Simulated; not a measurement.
H$_{2}$Al$_{2}$F$_{4}$O$_{2}$, singlet, at a GFN2-xTB geometry (such geometries of metal compounds can be far from the true shape).

The program was given this input:
Input:
```yaml
crystal:
  periodic: [false, false, false]
  atoms:
    - {symbol: Al, position_ang: [1.32132977, 0.15155111, -0.00433583]}
    - {symbol: Al, position_ang: [-1.32132977, -0.15155111, 0.00433583]}
    - {symbol: O, position_ang: [-0.13922534, 1.21389574, 0.00107476]}
    - {symbol: H, position_ang: [-0.24817498, 2.16381979, 0.00191581]}
    - {symbol: F, position_ang: [2.10252765, 0.23987799, 1.43125688]}
    - {symbol: F, position_ang: [2.09292364, 0.24132309, -1.44502389]}
    - {symbol: O, position_ang: [0.13922534, -1.21389574, -0.00107476]}
    - {symbol: H, position_ang: [0.24817498, -2.16381979, -0.00191581]}
    - {symbol: F, position_ang: [-2.09292364, -0.24132309, 1.44502389]}
    - {symbol: F, position_ang: [-2.10252765, -0.23987799, -1.43125688]}
basis:
  gaussian:
    orbitals: 6-31G
magnetization: {spin_polarized: false}
correlation: {method: ccsd_t}
accuracy: high
```

Q: What does this run give for the MP2 correlation energy, total energy, T1 diagnostic, number of basis functions, coupled-cluster correlation energy (without the perturbative part)?

A: 
```json
{
 "MP2 correlation energy": "-0.7981 Eh",
 "total_energy": "-2067.245858 Ry",
 "T1 diagnostic": "0.013",
 "number_of_basis_functions": "84",
 "coupled-cluster correlation energy (without the perturbative part)": "-0.8002 Eh"
}
```

Q: Roughly what does it cost on one core?

A: very roughly 12 core-seconds.
